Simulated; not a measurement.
Values are calculated unless marked as measured or tabulated.
The radium ion Ra2+, 86 electrons, occupied as [Rn]. Code: a radial shooting solver on a logarithmic mesh with Libxc functionals. Model: Dirac Kohn-Sham, PBE, spin-unpolarised, spherical densities, point nucleus.

Unscreened Slater integrals over Kohn-Sham orbitals (cm^-1). Large and small components are both included.

integral,value
"F0(6p3/2,6p3/2)",92697
"F2(6p3/2,6p3/2)",50767
"F0(6p3/2,6p1/2)",97746
"G2(6p3/2,6p1/2)",51196
"F0(6p3/2,6s1/2)",102450
"G1(6p3/2,6s1/2)",61119
"F0(6p3/2,5d5/2)",113590
"F2(6p3/2,5d5/2)",36582
"G1(6p3/2,5d5/2)",11203
"G3(6p3/2,5d5/2)",10501
"F0(6p1/2,6p1/2)",104130
"F0(6p1/2,6s1/2)",110260
"G1(6p1/2,6s1/2)",75122
"F0(6p1/2,5d5/2)",125510
"G3(6p1/2,5d5/2)",16075
"F0(6s1/2,6s1/2)",117990
"F0(6s1/2,5d5/2)",138780
"G2(6s1/2,5d5/2)",26417
"F0(5d5/2,5d5/2)",195550
"F2(5d5/2,5d5/2)",103500
"F4(5d5/2,5d5/2)",70126

The calculation behind this took 0.25 s on one thread (processor not recorded).
